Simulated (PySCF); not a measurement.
**Substituent effects on chemical shifts**

Parent skeleton `[CH3:1][NH:2][SiH:3]([NH2:4])[NH:5][CH3:6]`; one hydrogen on atom 1 is replaced by X. Hydrogens on one atom are averaged.

Theory: coordinates at the GFN2-xTB level, shieldings: GIAO PBE0/pcSseg-1, in PySCF 2.14.0 with density-fitted response routines (one computed conformer, equivalent nuclei averaged, non-relativistic Hamiltonian, in vacuum).

Scale: TMS for ¹³C and ²⁹Si and ¹H; ¹⁵N vs NH3 (reference shieldings calculated alike).

Parent (X = H): C1 30.0, N2 30.1, Si3 -32.0, N4 22.4, N5 30.1, C6 30.0, H(C1) 2.75, H(Si3) 5.17, H(C6) 2.75 ppm. Effects are Δδ = δ(X) − δ(H), positive for deshielding.

Q: Give Δδ (ppm) for X = CH2CN, isopropenyl, CH=NMe, cPr, CH2SiH3, propynyl, C2H5, ethynyl, CF3.

A: 
```tsv
X	SMILES	C1	N2	Si3	N4	N5	C6	H(C1)	H(Si3)	H(C6)
CH2CN	CN[Si@@H](N)NCCC#N	+13.0	+17.1	+2.4	+1.7	+6.7	-1.7	+0.46	+0.34	-0.05
isopropenyl	C=C(C)CN[Si@H](N)NC	+20.2	+8.6	-1.0	+4.3	+0.6	-0.6	+0.46	+0.12	+0.00
CH=NMe	C/N=C/CN[Si@@H](N)NC	+22.3	+16.1	+3.8	+3.1	+7.6	+0.9	+0.95	-0.50	+0.02
cPr	CN[Si@@H](N)NCC1CC1	+11.2	+1.8	-2.5	+6.0	-9.3	+0.3	+0.46	-0.13	+0.07
CH2SiH3	CN[Si@@H](N)NCC[SiH3]	+12.8	+15.6	-4.1	+0.4	+2.9	-0.7	+0.55	+0.10	-0.05
propynyl	CC#CCN[Si@H](N)NC	+2.9	+29.1	+1.7	+9.6	-8.1	+1.1	+0.90	-0.33	+0.02
C2H5	CCCN[Si@@H](N)NC	+13.5	+12.2	-5.4	+0.7	+6.6	-1.2	+0.42	-0.14	-0.05
ethynyl	C#CCN[Si@H](N)NC	+3.0	+14.5	-0.4	+0.8	+2.8	-0.6	+1.17	+0.07	-0.02
CF3	CN[Si@H](N)NCC(F)(F)F	+19.3	+12.4	+1.7	+1.9	+2.6	+1.2	+0.70	-0.40	+0.08
```

Q: Which position responds most, and to which substituents?

A: N2: from +1.8 ppm with cPr to +29.1 ppm with propynyl.

Experimental scales use liquid or dissolved standards, which lie at an offset from isolated NH3 (liquid NH3: subtract about 20 ppm). Unscaled 15N shifts of sp2 nitrogen come out 20 to 40 ppm too high even then.

Timing: 10 timed runs behind this (PBE0/pcSseg-1 NMR shielding; inputs of 17 to 24 atoms) needed 37 s to 1.8 min of wall time each (median 77 s), on one thread of Arm Neoverse N1 or Arm Neoverse V1. The hosts were shared with other jobs, which can slow a run.
